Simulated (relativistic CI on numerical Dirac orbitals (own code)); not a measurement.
Fr XLIII: sensitivity of the levels to the model

Base calculation: Dirac-Coulomb-Breit CI, separate exchange-only KLI orbitals for each configuration, QED by a radiative potential, unscaled Slater integrals.

Configuration list (outside the closed core [Ar] 3d10): 4s2.4p6.4d9, 4s2.4p6.4d8.4f, 4s2.4p5.4d10, 4s.4p6.4d10, 4s2.4p5.4d9.4f, 4s.4p6.4d9.4f, 4s2.4p6.4d8.5s, 4s2.4p6.4d7.4f.5s, 4s2.4p6.4d8.5p, 4s2.4p6.4d8.5d, 4s2.4p5.4d9.5s. Double excitations out of closed p, d and f shells are left out; levels of such configurations are missing from the list, as are those of other unlisted configurations, and high levels can miss mixing partners.

The lowest level and the first level of each name with at least 55 % of one term (blank where a level has no safe partner in the second run):

| Level | Base (cm⁻¹) | Shift (cm⁻¹) |
| --- | --- | --- |
| 4s2.4p6.4d9 2D_5/2 | 0 | 0 |
| 4s2.4p6.4d9 2D_3/2 | 328120 | +14 |
| 4s2.4p6.4d8.4f 4I°_15/2 | 2163510 | -1406 |
| 4s2.4p6.4d8.4f 4H°_13/2 | 2185205 | -1398 |
| 4s2.4p6.4d8.4f 4F°_3/2 | 2359759 | -1433 |
| 4s2.4p6.4d8.4f 4I°_11/2 | 2411712 | -1423 |
| 4s2.4p6.4d8.4f 2K°_13/2 | 2435327 | -1423 |
| 4s2.4p6.4d8.4f 2K°_15/2 | 2520792 | -1454 |
| 4s2.4p6.4d8.4f 2I°_11/2 | 2525957 | -1400 |

At this charge energies of transitions that change n are usually good to better than 1 %, and those within a shell (Δn = 0) to a few per cent.

Question: One thing was changed in a second run, which moved the levels as shown. Which?
A. QED terms removed
B. configuration mixing switched off
C. Breit term removed
D. one mean potential for all configurations
E. P86 correlation estimate

Answer: D. One mean potential for all configurations. One potential for all configurations removes the relaxation of the orbitals, which moves whole configurations and changes the integrals a little.

LS names give the leading component of a level, which can be under half, so a name can repeat, a term be missing and a line seem to break the LS rules.

Of two timed runs behind this, the shorter took 0.8 s of wall time and the longer 1.2 s, on one thread of Arm Neoverse N1. The hosts were shared with other jobs, which can slow a run.
